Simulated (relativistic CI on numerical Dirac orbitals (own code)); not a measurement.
# What each ingredient does to the levels of Cm LVIII

Base calculation: Dirac-Coulomb-Breit CI, KLI orbitals optimised for each configuration, QED by a radiative potential, unscaled Slater integrals.

Configurations in the expansion (outside the closed core [Ar] 3d10): 4s2 4p6 4d3, 4s2 4p6 4d2 4f, 4s2 4p5 4d4, 4s 4p6 4d4, 4s 4p6 4d3 4f, 4s2 4p6 4d 4f 5s, 4s2 4p6 4d2 5s, 4s2 4p6 4d2 5p, 4s2 4p6 4d2 5d, 4s2 4p5 4d3 5s, 4s2 4p6 4d 4f2, 4s2 4p6 4f3, 4s 4p6 4d 4f3, 4s2 4p6 4f2 5s, 4s2 4p6 4f2 5p, 4s2 4p6 4d 5s2, 4s2 4p6 4f 5s2, 4s 4p6 4d 4f 5s2, 4s2 4p6 5s2 5p. Double excitations out of closed p, d and f shells are left out; levels of such configurations are missing from the list, as are those of other unlisted configurations, and high levels can miss mixing partners. These lack a partner that the ground configuration has and come out too high: 4s2 4p6 4d2 5d, 4s2 4p5 4d3 5s.

Variants: (1) P86 correlation estimate; (2) Breit term removed; (3) one mean potential for all configurations. Shifts of the energy above 4s2 4p6 4d3 2D_3/2, in cm⁻¹, for the lowest level and the first level of each name with at least 55 % of one term (blank where a level changes its place among those of its configuration and J or its character, or is not in the variant):

```
                 Level     Base    Δ(1)    Δ(2)   Δ(3)
    4s2 4p6 4d3 2D_3/2        0       0       0      0
    4s2 4p6 4d3 4F_5/2   550000      -1  +10473    +17
    4s2 4p6 4d3 4P_1/2   601229       0  +10298    +22
    4s2 4p6 4d3 4F_7/2  1140710      -1  +21251    +36
    4s2 4p6 4d3 2P_1/2  1198698      +1  +20268    +43
   4s2 4p6 4d3 2H_11/2  1214245      -1  +24691    +33
    4s2 4p6 4d3 2F_7/2  1250319       0  +22245    +40
4s2 4p6 4d2 4f 4I°_9/2  2855192  +17467  +19881  -1936
```

At this charge energies of transitions that change n are usually good to better than 1 %, and those within a shell (Δn = 0) to a few per cent.

Ionisation energy from the two ground configurations alone: base 3593.03 eV; P86 correlation estimate 3595.16 eV; Breit term removed 3596.6 eV. The NIST ASD value (theoretical) is 3593 eV.

LS names give the leading component of a level, which can be under half, so a name can repeat, a term be missing and a line seem to break the LS rules.

Time and hardware: 4 timed runs behind this needed 1.6 to 2.5 s of wall time each, on one thread of Intel Xeon Platinum 8259CL (Skylake/Cascade Lake). The hosts were shared with other jobs, which can slow a run.
